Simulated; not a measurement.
The numbers below are computed, except where a source is named.
In4+, configuration [Kr] 4d9. Code: a radial shooting solver on a logarithmic mesh with Libxc functionals. Model: Dirac Kohn-Sham, LDA (Slater exchange, VWN5 correlation), spin-unpolarised, spherical densities, finite nucleus; open shells fill j = l - 1/2 first; Fermi nuclear charge, rms radius 4.6156 fm.

Unscreened Slater integrals over Kohn-Sham orbitals (eV). Large and small components are both included.

integral,value
"F0(4d5/2,4d5/2)",22.047
"F2(4d5/2,4d5/2)",11.107
"F4(4d5/2,4d5/2)",7.3221
"F0(4d5/2,4d3/2)",22.168
"F2(4d5/2,4d3/2)",11.165
"G2(4d5/2,4d3/2)",11.157
"G4(4d5/2,4d3/2)",7.3558
"F0(4d5/2,4p3/2)",23.993
"F2(4d5/2,4p3/2)",12.061
"G1(4d5/2,4p3/2)",15.312
"G3(4d5/2,4p3/2)",9.4214
"F0(4d5/2,4p1/2)",24.298
"G3(4d5/2,4p1/2)",9.3725
"F0(4d3/2,4d3/2)",22.291
"F2(4d3/2,4d3/2)",11.226
"F0(4d3/2,4p3/2)",24.150
"F2(4d3/2,4p3/2)",12.168
"G1(4d3/2,4p3/2)",15.470
"G3(4d3/2,4p3/2)",9.5236
"F0(4d3/2,4p1/2)",24.462
"G1(4d3/2,4p1/2)",15.451
"F0(4p3/2,4p3/2)",26.554
"F2(4p3/2,4p3/2)",13.909
"F0(4p3/2,4p1/2)",26.974
"G2(4p3/2,4p1/2)",14.076
"F0(4p1/2,4p1/2)",27.422

Time and hardware: the calculation behind this needed 0.11 s of wall time on one thread (processor not recorded).
